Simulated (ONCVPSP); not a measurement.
Pseudopotential generation for francium (Fr): ONCV, LDA (Perdew-Zunger), scalar-relativistic.

| Property | Result |
| --- | --- |
| Element | Fr |
| Generator | ONCVPSP 4.0.1 |
| Type | optimised norm-conserving Vanderbilt (ONCV) |
| Functional | LDA (Perdew-Zunger) |
| Relativity | scalar-relativistic |
| Frozen core | [Xe] 4f14 5d10 |
| Valence charge | 9 |
| Reference configuration | 6s2 6p6 (charge +1) |
| Partial waves | 6s: rc 2.75 bohr, ncon 3, nbas 7, qcut 4.7 1/bohr, 3 projectors, debl 0.8 Ha; 6p: rc 3.40 bohr, ncon 4, nbas 7, qcut 3.7 1/bohr, 2 projectors, debl 3.1 Ha; d scattering state at 0.34 Ha: rc 2.80 bohr, ncon 5, nbas 9, qcut 3.3 1/bohr, 2 projectors, debl 1.4 Ha |
| Local potential | polynomial inside 1.75 bohr (lpopt 5, dvloc0 0 Ha) |
| Core correction | none |

In the s channel the program set the typed energies aside and used -1.251, 0.050, 0.850 Ha. In the d channel the program set the typed energies aside and used 0.050, 1.450 Ha.

Calculated quality:

| Item | Value |
| --- | --- |
| Cutoffs needed | 6.8 Ha and 8.3 Ha (the cutoffs (Ha) at which the residual kinetic energy of the hardest occupied pseudo-wave falls to 1 and 0.1 mHa per electron) |
| Ghost test | no bound ghost flagged; GHOST(+) flagged for s at 54.1 eV, p at 90.1 eV |
| Largest excitation error | -40 meV (all-electron minus pseudo) for 6s1 6p6 7s1, out of 4 test configurations |

Generation and tests took about 5.4 s on one core of a shared server CPU.
